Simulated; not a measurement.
CH6F2OSi, singlet: a trajectory.

in.yaml

```yaml
crystal:
  periodic: [false, false, false]
  atoms:
    - {symbol: Si, position_ang: [-0.538346, 0.840253, 1.289297]}
    - {symbol: O, position_ang: [0.090239, 0.011748, 0.063353]}
    - {symbol: C, position_ang: [-0.526431, -0.316133, -1.168751]}
    - {symbol: F, position_ang: [-0.982886, 2.289934, 0.827026]}
    - {symbol: F, position_ang: [-1.857918, 0.145168, 1.826509]}
    - {symbol: H, position_ang: [0.455833, 0.933404, 2.358630]}
    - {symbol: H, position_ang: [2.400483, -1.146845, -0.227204]}
    - {symbol: H, position_ang: [2.988688, -1.531388, -0.481350]}
    - {symbol: H, position_ang: [0.188161, -0.892796, -1.756027]}
    - {symbol: H, position_ang: [-1.423094, -0.920209, -1.008298]}
    - {symbol: H, position_ang: [-0.794728, 0.586765, -1.723186]}
basis:
  gaussian: {orbitals: def2-SVP}
hamiltonian: {xc: pbe0, dispersion: d4}
md: {n_steps: 30, timestep: -0.5, temperature: 300, ensemble: nve, seed: 282, initial_velocities: maxwell_boltzmann}
```

Launched with

```bash
dft run in.yaml --threads 8 --pin off --events-out ev --progress --plain --max-ram 19148MiB
```

What the program printed:

```
Error: invalid value for `md.timestep`: must be finite and > 0; got -0.5 fs
```

The run took about 0.05 s on 8 CPU threads of an Arm Neoverse V1 (shared host).


The program refused the input. A timestep must be positive.